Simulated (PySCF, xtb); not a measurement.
B(F)(Me)2(NH3) (C₂H₉BFN), SMILES CB(C)F.N (of its parts, which are bonded in the computed structure), neutral, multiplicity 1.

Geometry: B3LYP-D3(BJ)/def2-SVP.

Method: PySCF 2.14.0 with IEF-PCM-ωB97X/def2-SVP.

The values are the electrostatic part of the solvation free energy, E(continuum) − E(gas) at the gas-phase geometry, in a cavity of scaled van der Waals radii (PySCF's table); cavitation and dispersion terms are not included. In vacuum the orbital gap is 12.53 eV. The dipole moment in vacuum is 5.31 D.

### Question
Estimate the values in water (ε = 78.36), toluene (ε = 2.37), cyclohexanone (ε = 15.62). (Estimate from the structure and the level; the computed values follow.)

### Answer

| solvent | ε | ΔG(elec) (kcal/mol) | dipole (D) | gap (eV) |
|---|---|---|---|---|
| water | 78.36 | -12.8 | 6.51 | 13.60 |
| toluene | 2.37 | -6.1 | 5.84 | 13.10 |
| cyclohexanone | 15.62 | -11.8 | 6.40 | 13.54 |

For comparison, GFN2-xTB/ALPB(water) (xtb, at the GFN2-xTB geometry, all terms of that model) gives -12.8 kcal/mol.
